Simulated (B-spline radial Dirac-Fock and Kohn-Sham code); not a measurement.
# Form factor and incoherent scattering function of Fr

System: neutral francium, configuration [Rn] 7p1 (an excited configuration).

Calculated with a radial atomic solver, using configuration-average Dirac-Fock orbitals. f₀ is the Fourier transform of the spherical electron density, S the Waller-Hartree incoherent function, and s = sin θ/λ. The electron scattering factor follows from the Mott-Bethe formula f_e = 0.023934 Å⁻¹·(Z − f₀)/s².

```tsv
s (Å⁻¹)	f₀	S	f_e (Å)
0	87.000	0.000	–
0.05	85.005	2.186	19.095
0.1	81.646	5.031	12.815
0.15	77.495	8.221	10.111
0.2	73.053	11.357	8.345
0.25	68.830	14.361	6.958
0.3	64.981	17.098	5.856
0.35	61.479	19.510	4.986
0.4	58.253	21.679	4.300
0.45	55.244	23.721	3.753
0.5	52.423	25.701	3.310
0.6	47.312	29.518	2.639
0.7	42.890	33.086	2.155
0.8	39.092	36.352	1.792
0.9	35.802	39.276	1.513
1	32.899	41.849	1.295
1.1	30.291	44.113	1.122
1.2	27.925	46.139	0.982
1.4	23.845	49.736	0.771
1.6	20.609	52.952	0.621
1.8	18.165	55.895	0.508
2	16.374	58.603	0.423
2.5	13.543	64.338	0.281
3	11.465	68.551	0.201
3.5	9.531	71.577	0.151
4	7.870	73.863	0.118
5	5.757	77.185	0.078
6	4.768	79.492	0.055
```

f₀ starts at the number of electrons, 87, and has fallen to half at s ≈ 0.69 Å⁻¹. The sum of ⟨r²⟩ over the electrons is 147.8 bohr². It fixes the forward electron scattering factor, f_e(0) = (a₀/3)Σ⟨r²⟩ = 26.077 Å.
